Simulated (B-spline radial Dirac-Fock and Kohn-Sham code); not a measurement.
**Electron momentum distribution of Am⁸⁴⁺: Compton profiles**

System: the Am⁸⁴⁺ ion, [Ne] 3s1.

Input of the calculation (task.json; shells as n, l, electrons):

```json
{"items": [{
  "Z": 95,
  "q": 84,
  "cfg": [[1, 0, 2], [2, 0, 2], [2, 1, 6], [3, 0, 1]],
  "A": 243,
  "rrms": 5.9048,
  "do": ["scatter"],
  "s": [0.0, 0.05, 0.1, 0.15, 0.2, 0.25, 0.3, 0.35, 0.4, 0.45, 0.5, 0.6, 0.7, 0.8, 0.9, 1.0, 1.1, 1.2, 1.4, 1.6, 1.8, 2.0, 2.5, 3.0, 3.5, 4.0, 5.0, 6.0],
  "pz": [0, 0.1, 0.2, 0.3, 0.4, 0.5, 0.6, 0.8, 1.0, 1.2, 1.4, 1.6, 1.8, 2.0, 2.5, 3.0, 4.0, 5.0, 7.0, 10.0, 15.0, 20.0, 30.0, 40.0, 60.0, 100.0],
  "hv_scatter": [2000, 8047.8, 10000, 20000, 30000, 50000, 100000, 500000]
}]}
```

Run with: `python xray_run.py task.json out`

These are calculated numbers from an atomic code on a B-spline grid; the model is the impulse approximation on Dirac-Fock densities. pz is in atomic units of momentum; subshell profiles are per electron, for a selection of subshells; open shells are spread over both j values by their weights.

```tsv
pz	J total	J 1s1/2	J 2p1/2	J 2p3/2	J 3s1/2
0	0.1946	0.00705	0.0119	0.0143	0.0495
0.8	0.1942	0.00705	0.0119	0.0143	0.0491
1	0.1939	0.00705	0.0119	0.0143	0.0488
1.2	0.1936	0.00704	0.0119	0.0143	0.0486
1.4	0.1932	0.00704	0.0119	0.0143	0.0483
1.6	0.1927	0.00704	0.0119	0.0143	0.0479
1.8	0.1923	0.00704	0.0119	0.0143	0.0475
2	0.1917	0.00704	0.0119	0.0143	0.0471
2.5	0.1901	0.00704	0.0119	0.0143	0.0458
3	0.1882	0.00703	0.0119	0.0143	0.0442
4	0.1836	0.00702	0.0119	0.0143	0.0406
5	0.1782	0.00700	0.0119	0.0143	0.0363
7	0.1659	0.00696	0.0119	0.0143	0.0272
10	0.1474	0.00688	0.0118	0.0141	0.0152
15	0.1231	0.00667	0.0114	0.0133	0.00572
20	0.1042	0.00639	0.0106	0.0118	0.00458
30	0.06799	0.00570	0.00797	0.00783	0.00312
40	0.04087	0.00490	0.00525	0.00438	0.000979
60	0.01652	0.00336	0.00192	0.00115	0.000158
100	0.004607	0.00141	0.000286	9.56e-05	0.000108
```

J(0) = 0.1946. The 2p3/2 subshell gives the largest part, 29 %.

Mean momentum ⟨p⟩ by subshell (a.u.): 1s1/2 119, 2s1/2 42.8, 2p1/2 55.1, 2p3/2 43.7, 3s1/2 23.3.
